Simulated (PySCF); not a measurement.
# Structure from NMR data

Molecular formula: C$_{4}$H$_{13}$NO$_{2}$Si$_{2}$. Simulated spectra:

¹H NMR (500 MHz, computed): δ 5.23 (m, 1H), 5.14 (m, 1H), 4.67 (d, 1H), 3.76 (m, 1H), 3.61 (m, 1H), 3.44 (m, 1H), 2.70 (m, 1H), 1.94 (m, 1H), 1.66 (br s, 1H), 0.66 (br s, 1H), 0.37 (m, 3H).

¹³C{¹H} NMR (computed): δ 51.0 (CH), 49.7 (CH2), 21.5 (CH2), 0.3 (CH3).

[PySCF: coordinates at the GFN2-xTB level; GIAO PBE0/pcSseg-1 shieldings; in vacuum; non-relativistic Hamiltonian; single conformer; fast rotation and ring inversion assumed for equivalent nuclei]

δ = σ(ref) − σ, references computed at the same level: ¹H (σ = 31.72 ppm) and ¹³C (σ = 186.93 ppm) vs TMS.

Q: Which candidate is it?
A. C[C@H](C=O)O[SiH2]N(C)[SiH3]
B. C[SiH2]O[Si@@H](O)[C@H]1CCN1
C. C[SiH2]NC(=O)[C@@H](C)O[SiH3]

A: B. 

- The formula gives 1 degree of unsaturation (1 ring in the answer).
- 4 carbon signals for 4 carbons: no two carbons are equivalent.
- Carbon types of the structure: 1 × CH, 2 × CH2, 1 × CH3, leaving 5 H on heteroatoms.
- δC 49.7: sp3 CH2 bonded to N; deshielded by the electronegative neighbour.
- δC 21.5: sp3 CH2 in a ring; aliphatic region, no heteroatom directly attached.
- δH 3.76, 3.61: hydrogen on an sp3 CH2 bonded to N; its carbon carries N, an electronegative neighbour.
- δH 3.44: hydrogen on an sp3 CH bonded to N and Si; its carbon carries N, which withdraws density.
- δH 1.66: hydrogen on an oxygen bonded to Si; exchangeable; this is the value without hydrogen bonding to other molecules.

The others: C[SiH2]NC(=O)[C@@H](C)O[SiH3] would give 6 signals for carbon-bound and other non-exchanging H, not 9; C[C@H](C=O)O[SiH2]N(C)[SiH3] would give 7 signals for carbon-bound and other non-exchanging H, not 9.

OH and NH positions are those of a molecule without intermolecular hydrogen bonds; in solution they move with solvent, concentration and temperature, and exchange usually removes their couplings. Shifts are as computed. Against solution values, carbons near 30 ppm lie about +3 ppm off and those near 130 ppm about +5 ppm. Of 1309 compounds with measured shifts, 239 miss one by over three times the rms of a fit or turn the order of signals round; such compounds aren't used in these exercises. Multiplicities follow the n + 1 count of equivalent neighbours, as no J values were calculated; m marks all less simple cases, F and P coupling included.

Run times: 3 timed runs behind this (PBE0/pcSseg-1 NMR shielding; inputs of 22 atoms) took 58 to 95 s of wall time each, on one thread of various Arm Neoverse and Intel Xeon processors. The hosts were shared with other jobs.
